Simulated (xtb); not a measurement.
C₅H₁₀N (SMILES [CH]=NC(C)(C)C), doublet, geometry from GFN2-xTB. Base run: GFN2-xTB in xtb 6.7.1.

xtb was given this input:
```
$ xtb mol.xyz --gfn 2 --chrg 0 --uhf 1 --json

# file mol.xyz
16

C      0.45442665     1.88359262     0.88517973
N      0.76851373     0.83175148     0.32971994
C     -0.05620880    -0.25569341    -0.12075115
C      0.42485553    -1.51375230     0.61128314
C      0.18373579    -0.40343272    -1.62760514
C     -1.54427029    -0.01227668     0.16022372
H      1.19965353     2.61297469     1.16664007
H      0.26563510    -1.40942486     1.68218002
H     -0.12139352    -2.38426540     0.25782081
H      1.48634683    -1.66779021     0.43333826
H     -0.36583911    -1.25863080    -2.01194923
H     -0.14710987     0.49120267    -2.15031362
H      1.24304071    -0.54740271    -1.82585136
H     -1.70550430     0.11184399     1.22835626
H     -1.87493762     0.89205855    -0.34489642
H     -2.13472114    -0.85345131    -0.19334609
```

Variants of this job, named by their change:

```json
[
 {"change": "base", "ΔE vs base (kcal/mol)": "0.000", "SCF cycles": "10", "dipole (D)": "1.03"},
 {"change": "charge = 1; multiplicity = 3", "ΔE vs base (kcal/mol)": "333.9", "SCF cycles": "13", "dipole (D)": "-"},
 {"change": "charge = 0; multiplicity = 6", "ΔE vs base (kcal/mol)": "442.7", "SCF cycles": "13", "dipole (D)": "2.77"},
 {"change": "charge = -1; multiplicity = 1", "ΔE vs base (kcal/mol)": "-79.8", "SCF cycles": "11", "dipole (D)": "-"},
 {"change": "charge = 0; multiplicity = 4", "ΔE vs base (kcal/mol)": "141.9", "SCF cycles": "12", "dipole (D)": "3.44"},
 {"change": "charge = 2; multiplicity = 2", "ΔE vs base (kcal/mol)": "725.2", "SCF cycles": "16", "dipole (D)": "-"},
 {"change": "charge = 1; multiplicity = 1", "ΔE vs base (kcal/mol)": "270.6", "SCF cycles": "11", "dipole (D)": "-"}
]
```

All states are at the same geometry, so the differences are vertical. In GFN-xTB differences between charges lack an empirical shift and aren't ionisation energies, and spin states lack spin polarisation.
